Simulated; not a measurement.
The numbers below are computed, except where a source is named.
Species: Og I. Configuration: [Rn] 5f14 6d10 7s2 7p6 (a chosen configuration; the ground configuration is not known). Code: a radial shooting solver on a logarithmic mesh with Libxc functionals. Model: scalar-relativistic Kohn-Sham, PBE, spin-polarised, spherical densities, finite nucleus; Fermi nuclear charge, rms radius 6.14 fm (estimated from 0.836 A^(1/3) + 0.57 fm).

Radial electron density D(r) = 4 pi r^2 rho(r):

r (bohr),D(r) (e/bohr)
0.001096,102.9
0.001286,116.4
0.001509,130.3
0.001757,143.8
0.002062,157.6
0.002419,170.3
0.002839,181.3
0.003305,189.2
0.003879,194.1
0.004552,194.9
0.005299,191.6
0.006219,184.5
0.007298,174.7
0.008564,164.9
0.00997,158.4
0.0117,157.8
0.01373,166.5
0.01598,183.7
0.01876,208.5
0.02201,233.5
0.02583,250.0
0.03007,251.1
0.03529,236.3
0.04141,213.8
0.04821,199.5
0.05657,204.1
0.06639,227.4
0.07791,250.0
0.0907,249.2
0.1064,220.5
0.1249,186.1
0.1454,175.7
0.1706,190.4
0.2002,200.1
0.235,175.4
0.2736,129.6
0.321,92.95
0.3767,85.09
0.4386,88.77
0.5147,82.75
0.604,65.10
0.7088,47.41
0.8251,36.29
0.9683,28.54
1.136,21.75
1.323,15.83
1.552,10.94
1.822,7.647
2.138,5.458
2.489,3.902
2.921,2.556
3.427,1.486
3.99,0.7702
4.682,0.3251
5.495,0.1130
6.448,0.03119
7.507,0.007121
8.809,0.001108

D(r) has 5 maxima, at r = 0.00434, 0.0282, 0.0837, 0.195, 0.446 bohr, and minima at 0.0110, 0.0506, 0.142, 0.365 bohr, inside which lie 1.76, 10.38, 30.17, 62.70 electrons.

The calculation behind this took 0.49 s (wall time) on one thread (processor not recorded).
